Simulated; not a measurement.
All values below come from PBE-D3(BJ)/def2-SVP run with an electronic-structure code. All species are isolated molecules in the gas phase.

Reference species: Si29H35(Br)1 nanodot, groups spread as far apart as possible (neutral, multiplicity 1).

```
Item              Value
-------------  --------
HOMO–LUMO gap   3.60 eV
LUMO           -2.58 eV
dipole moment    1.37 D
```

After one change: the HOMO–LUMO gap goes up by 0.18 eV; the LUMO rises by 0.15 eV; the dipole moment falls by 1.37 D.

Task: What was changed between the two runs? The new species is one of these.
A) Si29H32(Br)4 nanodot, groups spread as far apart as possible
B) Si29H36 nanodot
C) Si29H34(Br)2 nanodot, groups spread as far apart as possible

Result: B, Si29H36 nanodot
